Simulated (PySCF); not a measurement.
C3H3 (SMILES C1=C[CH-]1), charge -1, singlet, at a GFN2-xTB geometry (in this run its highest filled SCF level lies above zero, so its values depend strongly on the basis, on diffuse functions most of all); CCSD/6-31G run with PySCF.

Starting point, a job that works:

The PySCF input:
```python
from pyscf import gto, scf, cc

mol = gto.Mole()
mol.atom = '''
    C     0.12759886    0.00235050    0.97980862
    C     0.04914638   -0.65013550   -0.42875685
    C     0.03020025    0.65085982   -0.42941053
    H    -1.00514422   -0.01391574    1.43690629
    H    -0.09632726   -1.50864710   -1.08261999
    H    -0.14020148    1.50411391   -1.08413373
'''
mol.basis = '6-31g'
mol.charge = -1
mol.verbose = 5
mol.build()

mf = scf.RHF(mol)
mf.kernel()

mycc = cc.CCSD(mf)
mycc.kernel()
print('E(CCSD) = %.10f' % mycc.e_tot)
mf.analyze()
```

It converges to -115.33628 Eh.

Edit:
```diff
 mf = scf.RHF(mol)
-mf.kernel()
+mf.kernel
+print('E =', mf.e_tot)
 print('E(CCSD) = %.10f' % mycc.e_tot)
-mf.analyze()
```

**Question.** Predict the outcome of the edited job.

**Answer.** mf.kernel was named but not called. The script prints E = 0, as no SCF has run by then; the correlated step runs the SCF itself and ends at -115.33628 Eh, so the printed SCF energy alone is wrong.

Edit:
```diff
 '''
-mol.basis = '6-31g'
+mol.basis = '6-3g'
 mol.charge = -1
```

**Question.** Predict the outcome of the edited job.

**Answer.** The basis name is misspelt as 6-3g. The program stops before any SCF cycle: `pyscf.lib.exceptions.BasisNotFoundError: 6-3g`.

Edit:
```diff
-mycc = cc.CCSD(mf)
+mycc = cc.CCSD(mf, frozen=6)
 mycc.kernel()
```

**Question.** Predict the outcome of the edited job.

**Answer.** frozen was given the number of core electrons, but it counts orbitals, so frozen=6 freezes three valence orbitals as well as the three C 1s orbitals. The run ends without an error, but with the wrong result: -115.20192 Eh against -115.33628 Eh for the correct input (84.3 kcal/mol).

Edit:
```diff
 mol.charge = -1
+mol.unit = 'Bohr'
 mol.build()
```

**Question.** What happens when this is run?

**Answer.** unit='Bohr' was typed over coordinates in ångström. The run ends without an error, but with the wrong result: -109.83689 Eh against -115.33628 Eh for the correct input (5.50 Eh). Signs: nuclear repulsion 106.26 Eh in place of 56.23 Eh.
